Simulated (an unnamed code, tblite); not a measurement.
Cost and result up the ladder for Ru(C5H4Me)(CO)2(SCN) (C₉H₇NO₂RuS) (21 atoms). Charge 0, multiplicity 1. Geometry: r2SCAN-D4/def2-SVP.

```xyz
21

Ru    0.8628    0.3527    0.5586
C    -0.6684   -0.4148   -1.0328
C    -1.4749   -1.6662   -0.9847
C    -1.0640    0.8628   -0.5159
C    -0.0367    1.8173   -0.8405
C     1.0092    1.1218   -1.5184
C     0.6230   -0.2620   -1.6250
H    -0.8331   -2.5541   -0.9029
H    -2.0611   -1.7498   -1.9155
H    -2.1764   -1.6559   -0.1391
H    -2.0010    1.0673    0.0041
H    -0.0586    2.8850   -0.6192
H     1.9251    1.5658   -1.9096
H     1.1946   -1.0541   -2.1098
C     0.7512    1.4294    2.0727
O     0.6638    2.1284    2.9832
C     2.6907    0.0960    0.8183
O     3.8310   -0.0378    0.9242
S     0.3851   -1.5974    1.9153
C    -1.2155   -1.2683    2.2971
N    -2.3469   -1.0660    2.5397
```

The unnamed code on 4 threads of Arm Neoverse V1 on a shared host; xTB runs through tblite. Times are rough, summed over both states, and most runs start from the orbitals of an earlier one. PBE0-D4/def2-SVP serves as the yardstick here, not as an exact answer. The other state is a doublet.

In the def2 sets Ru takes a core potential; there is no spin–orbit coupling. The xTB rows come from tblite.

Raw xTB energies of ions are shifted by several eV.

| level | functions | wall time |
| --- | --- | --- |
| GFN2-xTB | 73 | – |
| GFN1-xTB | 80 | – |
| PBE-D4/def2-SVP | 252 | 24 s |
| PBE0-D4/def2-SVP | 252 | 43 s |

(1) Estimate what each level gives for the vertical IE (eV).

Results:

(1) 
| level | vertical IE (eV) | difference from PBE0-D4/def2-SVP (eV) |
| --- | --- | --- |
| GFN2-xTB | 13.00 | 4.83 |
| GFN1-xTB | 13.85 | 5.68 |
| PBE-D4/def2-SVP | 7.90 | -0.27 |
| PBE0-D4/def2-SVP | 8.17 | 0.00 |
